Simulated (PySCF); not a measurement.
Intended: C3H6AuN (SMILES C[N+]#[C-]->[Au][CH3]), singlet, geometry from GFN2-xTB (such geometries of metal compounds can be far from the true shape) (core potentials on Au), DF-PBE/def2-SVP (PySCF).

PySCF was given this input:
```python
from pyscf import gto, scf, dft

mol = gto.M(
    atom='''
Au    0.338123   -0.008914   -0.364234
C     1.547428    0.984706   -1.669999
H     2.527226    0.519347   -1.769159
H     1.739481    2.018106   -1.385095
H     1.137504    1.028773   -2.678100
C    -2.614778   -0.230712    2.818102
N    -1.679294   -0.443917    1.809980
C    -0.896463   -0.625982    0.967688
H    -2.484626    0.773689    3.225579
H    -2.472998   -0.967325    3.611082
H    -3.620357   -0.329005    2.405548
''',
    basis='def2-svp',
    charge=0,
    spin=0,
    verbose=5,
)

mf = dft.RKS(mol)
mf.xc = 'pbe'
mf = mf.density_fit(auxbasis='def2-universal-jkfit')
mf.kernel()
```

What the program printed (banner, timings and long lists left out):

```
PySCF version 2.14.0

[INPUT] verbose = 5
[INPUT] max_memory = 4000
[INPUT] num. atoms = 11
[INPUT] num. electrons = 110
[INPUT] charge = 0
[INPUT] spin (= nelec alpha-beta = 2S) = 0
[INPUT] symmetry False subgroup None
[INPUT] Mole.unit = angstrom
[INPUT] Symbol           X                Y                Z      unit          X                Y                Z       unit  Magmom
[...]
[INPUT] ---------------- BASIS SET ----------------
[INPUT] l, kappa, [nprim/nctr], expnt,             c_1 c_2 ...
[INPUT] N
[...]
                                257.64812677      -0.040221581118
                                58.458245853      -0.1793114499
                                16.198367905      -0.46376317823
                                5.0052600809      -0.44171422662
[...]
                                2.9257372874      -0.21807045028
                                0.79927750754     -0.51294466049
[...]
[INPUT] H
[...]
                                1.9622572         0.13796524
                                0.44453796        0.47831935
[...]
[INPUT] C
[...]
                                186.29004992      0.040638409211
                                42.251176346      0.18025593888
                                11.676557932      0.46315121755
                                3.5930506482      0.44087173314
[...]
                                2.0103545142      0.21117025112
                                0.54771004707     0.51328172114
[...]
[INPUT] Au
[...]
                                12.193477         0.79105526778
[...]
                                7.335326          -0.72681584494
                                1.6575296365      0.57315511417
                                0.78159310216     0.49579068859
[...]
                                3.568257          0.40197233762
                                1.234575713       0.46001988624
                                0.48190232338     0.461521309579
[...]
nuclear repulsion = 572.76253437698
number of shells = 54
number of NR pGTOs = 195
number of NR cGTOs = 118
basis = def2-svp
ecp = {}

WARN: ECP not specified. The basis set def2-svp include an ECP. Recommended ECP: def2-SVP.

******** <class 'pyscf.df.df_jk.DFRKS'> ********
method = DFRKS
initial guess = minao
damping factor = 0
level_shift factor = 0
DIIS = <class 'pyscf.scf.diis.CDIIS'>
diis_start_cycle = 1
diis_space = 8
diis_damp = 0
SCF conv_tol = 1e-09
SCF conv_tol_grad = None
SCF max_cycles = 50
direct_scf = False
[...]
  3.05311111e+00  3.62014627e+00]
nelec by numeric integration = 109.9999110469199
E1 = -5605.63361485707  E2 = 1748.5704349303953  Ecoul = 1826.8805093637568  Exc = -78.31007443336149
cycle= 17 E= -3284.30064554969  delta_E= -5.31e-10  |g|= 6.98e-06  |ddm|= 0.000997
[...]
  mo_energy =
[-4.00240457e+02 -1.18356613e+02 -4.61971703e+01 -4.11243535e+01
 -4.05460778e+01 -4.05039307e+01 -2.61880389e+01 -2.57071545e+01
 -2.55771679e+01 -2.52478011e+01 -2.52446856e+01 -1.64260354e+01
 -1.38096366e+01 -1.28972500e+01 -1.28132024e+01 -1.28131073e+01
 -1.27119593e+01 -1.26951135e+01 -1.26906871e+01 -1.26879346e+01
 -9.84207074e+00 -9.71394054e+00 -9.69164325e+00 -9.55489169e+00
 -9.01578570e+00 -8.96156192e+00 -4.69542371e+00 -3.66343739e+00
 -3.38119772e+00 -3.28563172e+00 -3.11904075e+00 -3.11698409e+00
 -1.96190895e+00 -1.31041111e+00 -1.16056460e+00 -1.10743289e+00
 -1.10098032e+00 -8.69585293e-01 -8.42977161e-01 -7.93381382e-01
 -7.50930120e-01 -7.24497010e-01 -6.76648844e-01 -5.76482369e-01
 -5.63524276e-01 -3.59483109e-01 -2.95241662e-01 -2.88897710e-01
 -2.83683573e-01 -2.00089168e-01 -1.70871784e-01 -1.56954775e-01
 -7.86967325e-02 -7.12904358e-02 -3.57687541e-02  4.65372970e-02
  7.52976622e-02  1.10607923e-01  1.29493180e-01  1.36125606e-01
  1.61620734e-01  1.74929769e-01  1.86269646e-01  2.71324078e-01
  3.74561360e-01  3.83779694e-01  4.08071656e-01  5.12258540e-01
  5.17473141e-01  5.71761126e-01  6.36311175e-01  6.73337900e-01
  6.80580613e-01  6.87343303e-01  6.89563856e-01  7.76701994e-01
  8.05711257e-01  8.26655949e-01  8.71047588e-01  8.84502056e-01
  1.00202822e+00  1.02851026e+00  1.06648010e+00  1.11078271e+00
  1.12649952e+00  1.17524099e+00  1.37937335e+00  1.38796423e+00
  1.43038133e+00  1.45568478e+00  1.45754434e+00  1.48058117e+00
  1.54243278e+00  1.56841588e+00  1.57519915e+00  1.73043984e+00
  1.76427748e+00  1.76558629e+00  1.90543733e+00  1.90799301e+00
  1.91888047e+00  1.95471234e+00  2.00308233e+00  2.00689209e+00
  2.20996776e+00  2.21147988e+00  2.27025092e+00  2.38117141e+00
  2.38279121e+00  2.47832191e+00  2.58777486e+00  2.59385435e+00
  2.71348690e+00  2.83248024e+00  2.83384357e+00  3.05029307e+00
  3.05311257e+00  3.62014820e+00]
nelec by numeric integration = 109.99991104681854
E1 = -5605.633437320893  E2 = 1748.5702573942099  Ecoul = 1826.8803242352622  Exc = -78.31006684105219
Extra cycle  E= -3284.3006455497  delta_E= -8.19e-12  |g|= 1.18e-05  |ddm|= 0.000381
converged SCF energy = -3284.3006455497
```

### Question
Find the mistake and give the fix.

### Answer
The core potential that belongs to the basis was left out. The run ends without an error, but with the wrong result: -3284.30065 Eh against -308.08675 Eh for the correct input (-2976.21 Eh). Signs: nuclear repulsion 572.76 Eh in place of 206.40 Eh; electrons (alpha, beta) 55, 55 in place of 25, 25; electrons on the grid 110.000 in place of 50.000. Mend: add ecp for Au.
```diff
     basis='def2-svp',
+    ecp={'Au': 'def2-svp'},
     charge=0,
```
